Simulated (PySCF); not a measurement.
# ¹⁷O chemical shifts

Computational details: GFN2-xTB geometry, PBE0/pcSseg-1 with gauge-including orbitals, in PySCF 2.14.0 with density-fitted response routines (one computed conformer, relativity neglected, fast rotation and ring inversion assumed for equivalent nuclei, in vacuum).

Shieldings were converted by a linear fit to measured shifts: ¹⁷O (scatter 10.7 ppm rms, 12.2 ppm with the 3 outliers that the fit left out vs liquid water, solution or neat liquid). A few per cent of atoms miss by over 2 rms, more outside the fitted compound classes.

Task: Give the ¹⁷O shifts of `CO/C=C(/C)O[SiH2]CF`, `C#CC#CCC(C)=O`, `O=Cc1ccccc1`, `FC(F)(F)OC1=CCC=C1`, `CO[C@@H]1COC(=O)C(=O)O1`.

Result: 
```json
{"compound": "[CH3:1][O:2]/[CH:3]=[C:4](/[CH3:5])[O:6][SiH2:7][CH2:8][F:9]", "environment": "O6: oxygen bonded to C, Si", "δ (ppm)": "46.1"}
{"compound": "[CH3:1][O:2]/[CH:3]=[C:4](/[CH3:5])[O:6][SiH2:7][CH2:8][F:9]", "environment": "O2: ether oxygen", "δ (ppm)": "13.7"}
{"compound": "C#CC#CCC(C)=O", "environment": "ketone oxygen", "δ (ppm)": "593.7"}
{"compound": "O=Cc1ccccc1", "environment": "aldehyde oxygen", "δ (ppm)": "565.9"}
{"compound": "FC(F)(F)OC1=CCC=C1", "environment": "ether oxygen", "δ (ppm)": "111.6"}
{"compound": "[CH3:1][O:2][C@@H:3]1[CH2:4][O:5][C:6](=[O:7])[C:8](=[O:9])[O:10]1", "environment": "O9: ester carbonyl oxygen", "δ (ppm)": "404.9"}
{"compound": "[CH3:1][O:2][C@@H:3]1[CH2:4][O:5][C:6](=[O:7])[C:8](=[O:9])[O:10]1", "environment": "O7: ester carbonyl oxygen", "δ (ppm)": "396.9"}
{"compound": "[CH3:1][O:2][C@@H:3]1[CH2:4][O:5][C:6](=[O:7])[C:8](=[O:9])[O:10]1", "environment": "O10: ester alkoxy oxygen", "δ (ppm)": "192.5"}
{"compound": "[CH3:1][O:2][C@@H:3]1[CH2:4][O:5][C:6](=[O:7])[C:8](=[O:9])[O:10]1", "environment": "O5: ester alkoxy oxygen", "δ (ppm)": "137.2"}
{"compound": "[CH3:1][O:2][C@@H:3]1[CH2:4][O:5][C:6](=[O:7])[C:8](=[O:9])[O:10]1", "environment": "O2: ether oxygen", "δ (ppm)": "29.9"}
```

Task: Match the shifts 566.2, 101.8, -13.0 ppm to `FC(F)(F)C1=CCC=CO1`, `CCC#CC(=O)C(F)(F)F`, `CO[Si](F)(OC)C1CC1`.

Result: 566.2: CCC#CC(=O)C(F)(F)F (ketone oxygen); 101.8: FC(F)(F)C1=CCC=CO1 (ether oxygen); -13.0: CO[Si](F)(OC)C1CC1 (oxygen bonded to C, Si).

Timing: 8 timed runs behind this (PBE0/pcSseg-1 NMR shielding; inputs of 14 to 20 atoms) took 19 to 76 s of wall time each (median 31 s), on one thread of various Arm Neoverse and Intel Xeon processors (where recorded). Some hosts were shared with other jobs.
